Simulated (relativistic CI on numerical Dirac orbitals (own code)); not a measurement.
## Electric-dipole transitions in Fm³⁺

Computed by Dirac-Coulomb-Breit CI, KLI orbitals optimised for each configuration, a model potential for QED, valence Slater integrals scaled by 0.85, P86 correlation energy added to each configuration (own radial code, finite nucleus).

CI space (outside the closed core [Xe] 4f14 5d10 6s2): 5f¹¹6p⁶, 5f¹⁰6p⁶6d, 5f¹⁰6p⁶7s, 5f¹⁰6p⁶7p, 5f¹³6p⁴, 5f¹²6p⁵, 5f¹⁰6p⁶8s, 5f⁹6p⁶7s². Levels of other configurations are missing.

```
λ vac (nm)                Lower                   Upper   A (s⁻¹)        gf  Branching (%)
    100.45  5f¹¹6p⁶ ⁴I°15/2 [1]  5f¹⁰6p⁶6d ⁴L13/2 [198]  2.09e+07  4.42e-02           29.7
    100.61  5f¹¹6p⁶ ⁴I°15/2 [1]  5f¹⁰6p⁶6d ⁴I13/2 [196]  1.20e+07  2.56e-02           32.1
    101.58  5f¹¹6p⁶ ⁴I°15/2 [1]  5f¹⁰6p⁶6d ⁶H15/2 [181]  6.97e+07  1.72e-01           97.5
    102.40  5f¹¹6p⁶ ⁴I°15/2 [1]  5f¹⁰6p⁶6d ⁴H13/2 [176]  2.28e+07  5.01e-02           51.9
    104.11  5f¹¹6p⁶ ⁴I°15/2 [1]  5f¹⁰6p⁶6d ⁴K17/2 [158]  1.14e+07  3.34e-02           89.9
    106.23  5f¹¹6p⁶ ⁴I°15/2 [1]  5f¹⁰6p⁶6d ⁶L13/2 [142]  2.41e+07  5.72e-02           87.8
    106.57  5f¹¹6p⁶ ⁴I°15/2 [1]  5f¹⁰6p⁶6d ⁴H13/2 [138]  1.34e+07  3.20e-02           63.4
    107.80  5f¹¹6p⁶ ⁴I°15/2 [1]  5f¹⁰6p⁶7s ⁴I13/2 [131]  1.06e+07  2.59e-02           60.5
    108.47  5f¹¹6p⁶ ⁴I°15/2 [1]  5f¹⁰6p⁶6d ⁴I15/2 [125]  1.14e+07  3.22e-02           94.0
    110.91  5f¹¹6p⁶ ⁴I°15/2 [1]  5f¹⁰6p⁶6d ⁴I15/2 [116]  4.16e+07  1.23e-01           99.6
    112.61  5f¹¹6p⁶ ²H°11/2 [3]  5f¹⁰6p⁶6d ⁴L13/2 [198]  2.11e+07  5.62e-02           30.0
    113.18  5f¹¹6p⁶ ⁴I°15/2 [1]   5f¹⁰6p⁶6d ⁴K17/2 [99]  7.35e+06  2.54e-02          100.0
    115.09  5f¹¹6p⁶ ⁴I°13/2 [4]  5f¹⁰6p⁶6d ⁴L13/2 [198]  2.63e+07  7.32e-02           37.5
    115.29  5f¹¹6p⁶ ⁴I°13/2 [4]  5f¹⁰6p⁶6d ⁴I13/2 [196]  1.75e+07  4.88e-02           46.6
    116.15  5f¹¹6p⁶ ²H°11/2 [3]  5f¹⁰6p⁶6d ⁴I11/2 [166]  2.66e+07  6.45e-02           51.6
    116.52   5f¹¹6p⁶ ²P°3/2 [5]   5f¹⁰6p⁶6d ⁴G5/2 [192]  3.25e+07  3.97e-02           66.2
    117.25   5f¹¹6p⁶ ²G°9/2 [2]   5f¹⁰6p⁶6d ⁴G9/2 [143]  2.10e+07  4.32e-02           72.3
    118.83  5f¹¹6p⁶ ⁴I°13/2 [4]  5f¹⁰6p⁶6d ²K15/2 [165]  2.13e+07  7.21e-02           89.2
    119.49  5f¹¹6p⁶ ⁴I°13/2 [4]  5f¹⁰6p⁶6d ⁴I13/2 [161]  2.20e+07  6.58e-02           78.8
    119.58  5f¹¹6p⁶ ⁴I°15/2 [1]   5f¹⁰6p⁶6d ⁶H13/2 [74]  2.54e+07  7.61e-02           69.1
    120.50  5f¹¹6p⁶ ⁴I°13/2 [4]  5f¹⁰6p⁶6d ⁴I15/2 [154]  2.13e+07  7.41e-02           78.4
    120.88  5f¹¹6p⁶ ²H°11/2 [3]   5f¹⁰6p⁶6d ⁴G9/2 [134]  1.88e+07  4.12e-02           43.8
    120.91  5f¹¹6p⁶ ²H°11/2 [3]  5f¹⁰6p⁶6d ⁴G11/2 [133]  2.18e+07  5.74e-02           80.5
    120.94  5f¹¹6p⁶ ⁴I°15/2 [1]   5f¹⁰6p⁶6d ⁴I15/2 [69]  2.70e+07  9.47e-02           95.2
    123.21   5f¹¹6p⁶ ²G°9/2 [2]   5f¹⁰6p⁶6d ⁶P7/2 [115]  1.87e+07  3.40e-02           94.1
    123.39  5f¹¹6p⁶ ⁴I°13/2 [4]  5f¹⁰6p⁶6d ⁶I11/2 [136]  1.19e+07  3.27e-02           82.5
    124.80  5f¹¹6p⁶ ²H°11/2 [3]  5f¹⁰6p⁶6d ⁴I11/2 [120]  1.62e+07  4.53e-02           42.2
    125.07   5f¹¹6p⁶ ²G°9/2 [2]   5f¹⁰6p⁶7s ²G9/2 [103]  1.31e+07  3.06e-02           79.4
    125.44  5f¹¹6p⁶ ⁴I°15/2 [1]   5f¹⁰6p⁶6d ⁶L17/2 [61]  6.69e+06  2.84e-02           99.7
    126.04  5f¹¹6p⁶ ⁴I°15/2 [1]   5f¹⁰6p⁶6d ⁴H13/2 [60]  7.15e+06  2.38e-02           38.3
    126.32  5f¹¹6p⁶ ⁴I°15/2 [1]   5f¹⁰6p⁶6d ⁴I15/2 [59]  3.83e+07  1.47e-01           98.3
    129.08   5f¹¹6p⁶ ²D°5/2 [7]   5f¹⁰6p⁶6d ⁴H7/2 [188]  2.00e+07  3.99e-02           47.3
    130.24   5f¹¹6p⁶ ⁴I°9/2 [6]  5f¹⁰6p⁶6d ⁴I11/2 [166]  1.50e+07  4.58e-02           29.1
    131.18  5f¹¹6p⁶ ²H°11/2 [3]   5f¹⁰6p⁶6d ⁴H13/2 [89]  7.96e+06  2.88e-02           48.2
    132.31  5f¹¹6p⁶ ⁴I°13/2 [4]   5f¹⁰6p⁶6d ⁶H13/2 [96]  2.11e+07  7.75e-02           75.7
    133.16  5f¹¹6p⁶ ⁴I°11/2 [8]  5f¹⁰6p⁶6d ⁴H13/2 [176]  1.10e+07  4.11e-02           25.1
    133.61  5f¹¹6p⁶ ⁴I°15/2 [1]   5f¹⁰6p⁶6d ⁶H15/2 [49]  3.20e+07  1.37e-01           99.1
    136.47  5f¹¹6p⁶ ⁴I°15/2 [1]   5f¹⁰6p⁶6d ⁶G13/2 [47]  5.88e+06  2.30e-02           48.1
    136.58  5f¹¹6p⁶ ²H°11/2 [3]   5f¹⁰6p⁶6d ⁶F11/2 [76]  1.41e+07  4.74e-02           72.6
    137.07   5f¹¹6p⁶ ²G°9/2 [2]   5f¹⁰6p⁶6d ⁴G11/2 [67]  5.01e+07  1.69e-01           81.4
    137.30  5f¹¹6p⁶ ⁴I°15/2 [1]   5f¹⁰6p⁶6d ⁴K17/2 [46]  2.42e+07  1.23e-01           99.8
    139.13  5f¹¹6p⁶ ⁴I°13/2 [4]   5f¹⁰6p⁶6d ⁴K15/2 [78]  8.84e+06  4.11e-02           95.4
    140.92  5f¹¹6p⁶ ⁴I°13/2 [4]   5f¹⁰6p⁶6d ⁶H13/2 [74]  8.07e+06  3.36e-02           22.0
    145.79  5f¹¹6p⁶ ²H°11/2 [3]   5f¹⁰6p⁶6d ⁴H13/2 [60]  9.31e+06  4.15e-02           49.8
    152.44   5f¹¹6p⁶ ²G°9/2 [2]   5f¹⁰6p⁶6d ⁶H11/2 [48]  5.86e+06  2.45e-02           68.2
```

Terms are leading LS components. Brackets give the number of a level in order of energy, since labels repeat. The list gives strong lines, with weight on those to low levels, without lines whose two gauges differ by over a factor of 2.5, among the lowest 200 of 2342 levels, so that lines to higher ones, which can be the strongest, are missing, and without lines across small gaps between configurations, and without 34 lines that miss the measured interval by over 3.5 %, start from a term whose rates miss tabulated ones by over 60 %, have gauges far apart or, lacking measured levels, span too small a gap for the errors found; lines with a level outside our table were not tested and can miss by more. Levels whose partners in the same complex of configurations lie outside the list can be far off, and so can their lines. Rates are taken at the computed energies, electric ones in the length gauge.

For a near-neutral ion this model can misplace configurations by up to about 10,000 cm⁻¹ (more where the count of f electrons changes) and terms by 10 to 25 % of their spread. Rates follow the energies as ν³ (E1, M1) or ν⁵ (E2), so they and the lifetimes can be off by large factors. The fine structure of a lone outer electron comes out too small, for d and f at times inverted, and misplaced configurations move strength between like terms.

LS names give the leading component of a level, which can be under half, so a name can repeat, a term be missing and a line seem to break the LS rules.

The calculation behind this took 1.7 s (wall time) on one thread (processor not recorded).
